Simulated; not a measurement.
Results of a calculation; reference values are marked as such.
Problem. Coherent X-ray form factor from a spherical all-electron density. Level of theory: scalar-relativistic Kohn-Sham, BLYP, spin-polarised, spherical densities, point nucleus (a radial shooting solver on a logarithmic mesh with Libxc functionals).

| sin(theta)/lambda (1/angstrom) | f0 (electrons) |
|---|---|
| 0.05 | 93.174 |
| 0.1 | 90.824 |
| 0.15 | 87.291 |
| 0.2 | 83.025 |
| 0.25 | 78.462 |
| 0.3 | 73.942 |
| 0.4 | 65.772 |
| 0.5 | 59.049 |
| 0.6 | 53.522 |
| 0.8 | 44.838 |
| 1 | 38.278 |
| 1.25 | 32.002 |
| 1.5 | 26.983 |
| 2 | 19.543 |

The species is in the configuration that NIST lists as its ground one. Which atom or ion scatters so?

Solution. The californium ion Cf4+, [Rn] 5f8. Extrapolating in s^2 from the first two rows gives f0(0) = 94.0, near the electron count 94; among species with that count, the fall with angle is slower the higher Z, and the table is that of Z = 98; from so few rows the species is fixed only to a neighbour or two.

Time and hardware: the calculation behind this took 0.51 s on one thread (processor not recorded).
